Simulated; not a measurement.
Species: Es67+. Configuration: [Ar] 3d10 4s2 4p2. Method: Dirac Kohn-Sham, relativistic LDA (MacDonald-Vosko exchange, VWN5 correlation), spin-unpolarised, spherical densities, finite nucleus; open shells fill j = l - 1/2 first; Fermi nuclear charge, rms radius 5.85 fm (estimated from 0.836 A^(1/3) + 0.57 fm); computed with a radial shooting solver on a logarithmic mesh with Libxc functionals.

Unscreened Slater integrals over Kohn-Sham orbitals (eV). Large and small components are both included. Empty in this configuration: 4p3/2.

F0(4p1/2,4p1/2): 97.185
F0(4p1/2,4s1/2): 95.902
G1(4p1/2,4s1/2): 62.572
F0(4p1/2,3d5/2): 120.34
G3(4p1/2,3d5/2): 12.631
F0(4p1/2,3d3/2): 121.54
G1(4p1/2,3d3/2): 12.371
F0(4p1/2,4p3/2): 92.030
G2(4p1/2,4p3/2): 43.453
F0(4s1/2,4s1/2): 94.791
F0(4s1/2,3d5/2): 117.58
G2(4s1/2,3d5/2): 11.938
F0(4s1/2,3d3/2): 118.64
G2(4s1/2,3d3/2): 11.634
F0(4s1/2,4p3/2): 91.056
G1(4s1/2,4p3/2): 58.707
F0(3d5/2,3d5/2): 197.09
F2(3d5/2,3d5/2): 101.58
F4(3d5/2,3d5/2): 65.634
F0(3d5/2,3d3/2): 201.32
F2(3d5/2,3d3/2): 102.80
G2(3d5/2,3d3/2): 99.123
G4(3d5/2,3d3/2): 63.991
F0(3d5/2,4p3/2): 111.18
F2(3d5/2,4p3/2): 33.093
G1(3d5/2,4p3/2): 10.500
G3(3d5/2,4p3/2): 10.776
F0(3d3/2,3d3/2): 205.96
F2(3d3/2,3d3/2): 104.49
F0(3d3/2,4p3/2): 112.20
F2(3d3/2,4p3/2): 32.222
G1(3d3/2,4p3/2): 10.466
G3(3d3/2,4p3/2): 10.472
F0(4p3/2,4p3/2): 87.926
F2(4p3/2,4p3/2): 44.983

The run behind this took 0.09 s of wall time on one thread (processor not recorded).
